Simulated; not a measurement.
A set of 12 reactions (bond dissociation), with CCSD(T)/CBS values in kJ/mol:

```json
{"reaction": "`FC(F)(F)C(F)(F)F` → 2 `F[C](F)F`•", "ΔE": "422.8"}
{"reaction": "`[CH3][Ge]([F])([F])[SiH3]` → `[CH3][Ge]([F])[F]`• + `[SiH3]`•", "ΔE": "326.5"}
{"reaction": "`F[Si](F)(F)[SeH]` → F• + `F[Si](F)[SeH]`•", "ΔE": "682.3"}
{"reaction": "`[CH3][Ge]([SH])([Cl])[Cl]` → `[CH3]`• + `[SH][Ge]([Cl])[Cl]`•", "ΔE": "353.9"}
{"reaction": "`[CH3][Sb]([SiH3])[SH]` → `[SH]`• + `[CH3][Sb][SiH3]`•", "ΔE": "276.5"}
{"reaction": "`[SiH3][SiH2][NH][GeH3]` → `[NH][GeH3]`• + `[SiH2][SiH3]`•", "ΔE": "451.3"}
{"reaction": "`[Cl][GeH3]` → `[Cl][GeH2]`• + H•", "ΔE": "379.1"}
{"reaction": "`C[O][Au]` → Au• + `C[O]`•", "ΔE": "191.6"}
{"reaction": "`CS[CH2][SnH3]` → `[CH2]SC`• + `[SnH3]`•", "ΔE": "275.1"}
{"reaction": "`OBC[SiH3]` → `[BH]O`• + `[CH2][SiH3]`•", "ΔE": "456.5"}
{"reaction": "`C[Si](O)(O)[SiH3]` → `[CH3]`• + `O[Si](O)[SiH3]`•", "ΔE": "395.1"}
{"reaction": "`O=C=[N][InH2]` → `[InH2]`• + `[N]=C=O`•", "ΔE": "425.5"}
```

Gas-phase electronic energies from the program, PBE0-D4/def2-TZVP geometries. CCSD(T)/CBS is the MP2 limit (def2-TZVPP, def2-QZVPP) plus CCSD(T) − MP2 in def2-TZVPP, frozen cores. This one scheme is used for every species, atoms too. Functionals use def2-TZVPP. B3LYP here is the variant with VWN-RPA as its local correlation; programs differ in this. Open shells (•) are unrestricted, without spin–orbit coupling. Spin–orbit coupling would lower the free atoms: a little for F. Elements past krypton have def2 core potentials. Bonds to Au, Ge, In, Sb, Se, Sn are less sure, by a few kJ/mol each and by 10 to 20 or more in all where they break to atoms, as the def2 sets lack core-valence functions. Scalar relativity is left out up to krypton. One conformer a species, not always the lowest.

Q: Give the mean, mean absolute and largest difference (level minus CCSD(T)/CBS, kJ/mol) for: PBE-D4, PBE0-D4, B3LYP-D4, ωB97X-V, B2PLYP, PBE0, B3LYP, HF/def2-TZVPP, MP2/def2-TZVPP, SCS-MP2/def2-TZVPP, HF/def2-QZVPP, MP2/def2-QZVPP, HF/CBS(def2), MP2/CBS(def2). (Best estimate.)

A: the program gave:
| level | mean | mean absolute | largest |
| --- | --- | --- | --- |
| PBE-D4 | -23.4 | 23.6 | -35.9 |
| PBE0-D4 | -24.0 | 24.0 | -38.5 |
| B3LYP-D4 | -30.1 | 30.1 | -40.5 |
| ωB97X-V | -9.3 | 9.5 | -33.8 |
| B2PLYP | -24.7 | 24.7 | -32.8 |
| PBE0 | -30.3 | 30.3 | -43.7 |
| B3LYP | -41.7 | 41.7 | -54.9 |
| HF/def2-TZVPP | -127.3 | 127.3 | -207.1 |
| MP2/def2-TZVPP | 6.4 | 11.4 | 37.6 |
| SCS-MP2/def2-TZVPP | 0.0 | 6.7 | 24.6 |
| HF/def2-QZVPP | -127.1 | 127.1 | -203.1 |
| MP2/def2-QZVPP | 14.1 | 16.7 | 49.1 |
| HF/CBS(def2) | -127.1 | 127.1 | -202.6 |
| MP2/CBS(def2) | 19.6 | 21.2 | 56.9 |

The largest T1 diagnostic in the set is 0.033, for `C[O][Au]` (customary mark 0.02).

CCSD(T)/CBS is a level of theory with its own doubt, and the functionals carry their triple-zeta basis error, so these figures describe this set and don't rank the functionals.

Wall-clock times of runs on species here (2 to 13 atoms): PBE-D4/def2-TZVPP single point (31 runs), 0.45 to 12 s each on 2 to 4 threads, plus one NVIDIA H100 GPU for one of the runs; wB97X-V/def2-TZVPP single point (31 runs), 1.1 to 22 s each on 2 to 4 threads, plus one NVIDIA H100 GPU for one of the runs; CCSD(T)/def2-TZVPP single point (31 runs), 1.1 s to 4.1 min each on 2 to 4 threads, plus one NVIDIA H100 GPU for 6 of the runs; PBE0-D4/def2-TZVP vibrational analysis (25 runs), 3.1 s to 3.4 min each on 2 to 4 threads, plus one NVIDIA H100 GPU for one of the runs. They ran on various AMD EPYC, Arm Neoverse and Intel Xeon processors (where recorded). Some hosts and some GPUs were shared with other jobs. The program was a development build.
